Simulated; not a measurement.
C$_{3}$H$_{7}$NSi, SMILES `C[SiH2]C1=NC1`. The species carries charge 0 and has multiplicity 1.

Cartesian coordinates in Å:
```
C -0.2139 -0.4004 2.0332
Si 0.3848 -0.8720 0.3355
C -0.0557 0.4607 -0.8899
N -0.6310 1.5777 -0.9339
C -0.0819 1.0467 -2.2282
H 0.2447 0.5372 2.3542
H 0.0374 -1.1743 2.7619
H -1.2975 -0.2657 2.0333
H 1.8617 -1.0293 0.2794
H -0.2420 -2.1262 -0.1576
H 0.7990 1.5426 -2.6257
H -0.8054 0.7030 -2.9620
```

List the harmonic frequencies (cm⁻¹, unscaled) at PBE0-D4/def2-TZVP. (Estimate.)

The calculation gave: 66, 110, 132, 248, 306, 490, 491, 694, 698, 753, 869, 880, 903, 944, 1001, 1022, 1118, 1220, 1281, 1446, 1448, 1508, 1784, 2226, 2226, 3058, 3104, 3144, 3147, 3192.

Is this a minimum?

Yes, all 30 modes are real.

Give the ideal-gas thermochemistry at 298.15 K and 1 bar (rigid rotor, harmonic oscillator; point group Cs, symmetry number 1).

Zero-point energy 236.3 kJ/mol; H(298) − E = 257.4 kJ/mol; entropy 344.7 J/(mol·K), of which translation 164.3, rotation 110.4, vibration 70.0; G(298) − E = 154.6 kJ/mol. Modes under 100 cm⁻¹ are hindered rotations or soft bends, so the harmonic entropy is rough.

And at 400, 500, 600, 800 and 1000 K?


```json
{"T (K)": "400", "H − E (kJ/mol)": "269.7", "S (J/mol/K)": "380.0", "G − E (kJ/mol)": "117.7"}
{"T (K)": "500", "H − E (kJ/mol)": "284.0", "S (J/mol/K)": "411.9", "G − E (kJ/mol)": "78.1"}
{"T (K)": "600", "H − E (kJ/mol)": "300.2", "S (J/mol/K)": "441.4", "G − E (kJ/mol)": "35.4"}
{"T (K)": "800", "H − E (kJ/mol)": "337.0", "S (J/mol/K)": "494.2", "G − E (kJ/mol)": "-58.3"}
{"T (K)": "1000", "H − E (kJ/mol)": "378.3", "S (J/mol/K)": "540.1", "G − E (kJ/mol)": "-161.8"}
```

Wall-clock times of runs on this molecule (12 atoms): PBE0-D4/def2-TZVP relaxation, 20 s; PBE0-D4/def2-TZVP vibrational analysis, 2.5 min. They ran on 4 threads of Arm Neoverse V2. The hosts were shared, so the times are rough. The program was a development build.
